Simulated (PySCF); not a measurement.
Precursor series Zn OCH3-N(CH3)2. Gas-phase values, no solvent. One relaxed conformer stands for each flexible species; it need not be the lowest.

Quantity: redistribution energy (mixed species minus the weighted end members), in kJ/mol.

Level 1: B3LYP/3-21G // r2SCAN-D4/def2-SVP (PySCF)
Level 2: B3LYP/6-31G* (LANL2DZ on Zn) // r2SCAN-D4/def2-SVP (PySCF)
Level 3: M06-2X/6-31G* (LANL2DZ on Zn) // r2SCAN-D4/def2-SVP (PySCF)
Level 4: HF/6-31G* (LANL2DZ on Zn) // r2SCAN-D4/def2-SVP (PySCF)

| species | level 1 | level 2 | level 3 | level 4 |
|---|---|---|---|---|
| 1 of 2 OCH3 replaced by N(CH3)2: [Zn(OCH3)(N(CH3)2)] | -1.72 | -1.85 | -1.00 | -0.28 |
